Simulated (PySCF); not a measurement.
# Computed properties of In(H)(F)2(OH2) (F₂H₃InO), SMILES O.[F][InH][F] (of its parts, which are bonded in the computed structure), neutral, multiplicity 1

In(H)(F)2(OH2) (F2H3InO), SMILES O.[F][InH][F] (of its parts, which are bonded in the computed structure), neutral, multiplicity 1. Coordinates come from a PBE0-D3(BJ)/def2-SVP optimisation. The def2 effective core potentials stand for the cores of In; spin–orbit coupling is left out. One conformer was computed; it need not be the lowest. All values are computed for the isolated molecule unless a solvent is named; none is compared with measurement here.

**Structure.** The optimised structure has Cs symmetry. All 15 harmonic modes at PBE0-D3(BJ)/def2-SVP (PySCF) are real, so it is a minimum.

**Vibrations.** The strongest infrared lines (harmonic, unscaled, degenerate partners summed) lie at 722 cm⁻¹ (392 km/mol, H 86 %, O 11 %), 3761 cm⁻¹ (186 km/mol, H 93 %), 441 cm⁻¹ (123 km/mol, H 97 %). The softest mode is at 64 cm⁻¹ and the zero-point energy is 22.3 kcal/mol.

**Electronic structure.** ωB97X/def2-TZVP (PySCF) places the frontier levels at -12.18 and 0.75 eV, a gap of 12.93 eV, and gives a dipole moment of 2.02 D and a mean polarisability of 37.5 bohr³.

**Excitations.** TDA-M06-2X/def2-SVPD (PySCF) has S1 at 7.84 eV (158 nm, f = 0.158, bright); the most intense of the 10 singlets computed lies at 8.83 eV (f = 0.21). T1 (TDA) is at 6.43 eV, 1.41 eV under S1. No vertical singlet excitation falls in the visible range (under 3.1 eV).
